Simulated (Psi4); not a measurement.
The Psi4 input:
```
memory 2 GB

molecule mol {
0 3
Si   -0.129100   -0.005700   -0.004600
Cl    1.878100    0.083600    0.067600
H    -0.504300   -0.998400   -1.005300
H    -0.630000    1.313800   -0.372600
H    -0.614800   -0.393300    1.315000
}

set {
  basis 6-31g*
  reference uks
}

energy('bhhlyp')
print_variables()
```

### Question
Estimate the total energy that BHHLYP/6-31G* in Psi4 1.11 returns for this input.

### Answer
-751.206733 Ha

### Question
Give the dipole moment at the level BHHLYP/6-31G*.

### Answer
2.15 D

### Question
Give the nuclear repulsion energy at the level BHHLYP/6-31G*.

### Answer
88.0857 Eh

### Question
Give the <S^2> at the level BHHLYP/6-31G*.

### Answer
2.009

### Question
Estimate the number of basis functions that BHHLYP/6-31G* returns for this input.

### Answer
44

The input sets a triplet, which is an excited state of chlorosilane (SiH3Cl): its ground state is a closed-shell singlet. The SCF solution isn't shown to be the lowest triplet either.
